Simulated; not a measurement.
Input:

Input:
```yaml
crystal:
  periodic: [false, false, false]
  atoms:
    - {symbol: N, position_ang: [1.07238702, -0.44618538, -0.28071827]}
    - {symbol: Si, position_ang: [-0.43296683, 0.14426791, 0.08398509]}
    - {symbol: H, position_ang: [1.84356810, 0.03667354, 0.17499523]}
    - {symbol: H, position_ang: [-0.96645901, 0.12121007, 1.52536090]}
    - {symbol: H, position_ang: [-1.49683899, -0.64256067, -0.64344776]}
    - {symbol: H, position_ang: [-0.82544356, 1.58822401, -0.26767180]}
basis:
  gaussian:
    orbitals: 6-31G*
hamiltonian:
  xc: {name: PBE0}
total_charge: -1
```

### Question
What final total energy does it print?

### Answer
-346.41488 Eh (PBE0/6-31G*).
